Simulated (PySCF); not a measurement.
Geometries of 2 isomers of C7H6OS, from PySCF 2.14.0, PBE0-D3(BJ)/def2-SVP geometry optimisation, gas phase. One conformer each, no zero-point energy, no frequencies.

Question: Which isomer lies lower at this level?
A.
```xyz
15
angstrom
O      2.840   -0.612   -0.024
C      1.541   -0.282   -0.029
C      0.619   -1.284   -0.376
C     -0.731   -0.999   -0.397
C     -1.209    0.287   -0.074
C     -2.624    0.611   -0.089
S     -3.867   -0.376   -0.455
C     -0.274    1.278    0.271
C      1.085    1.003    0.295
H      3.370    0.153    0.228
H      0.998   -2.277   -0.624
H     -1.465   -1.764   -0.664
H     -2.838    1.657    0.187
H     -0.626    2.282    0.524
H      1.803    1.783    0.565
```
B.
```xyz
15
angstrom
O     -2.974   -0.450   -0.059
C     -1.916   -0.981   -0.334
C     -0.573   -0.414   -0.178
C      0.497   -1.235   -0.579
C      1.813   -0.818   -0.486
C      2.076    0.458    0.024
C      1.042    1.289    0.429
C     -0.298    0.879    0.339
S     -1.515    2.015    0.878
H     -1.916   -2.016   -0.756
H      0.262   -2.228   -0.974
H      2.628   -1.470   -0.803
H      3.107    0.810    0.108
H      1.263    2.283    0.826
H     -2.562    1.189    0.592
```

Answer: B. That is `O=Cc1ccccc1S`, 6.4 kcal/mol below the other.

| SMILES | atoms numbered as above | E (Eh) | relative (kcal/mol) | relative (kJ/mol) | dipole (D) |
| --- | --- | --- | --- | --- | --- |
| O=Cc1ccccc1S | [O:1]=[CH:2][c:3]1[cH:4][cH:5][cH:6][cH:7][c:8]1[SH:9] | -742.87199 | 0.0 | 0.0 | 3.01 |
| Oc1ccc(C=S)cc1 | [OH:1][c:2]1[cH:3][cH:4][c:5]([CH:6]=[S:7])[cH:8][cH:9]1 | -742.86187 | 6.4 | 26.6 | 4.75 |

As drawn, the lower has a C=O bond and an S–H bond, which the higher lacks; the higher has an O–H bond and a C=S bond, which the lower lacks.

Time and hardware: of two timed runs behind this (PBE0-D3(BJ)/def2-SVP geometry optimisation; inputs of 15 atoms), the shorter needed 1.8 min of wall time and the longer 2.6 min, on one thread of Arm Neoverse N1 (where recorded). Some hosts were shared with other jobs, which can slow a run.
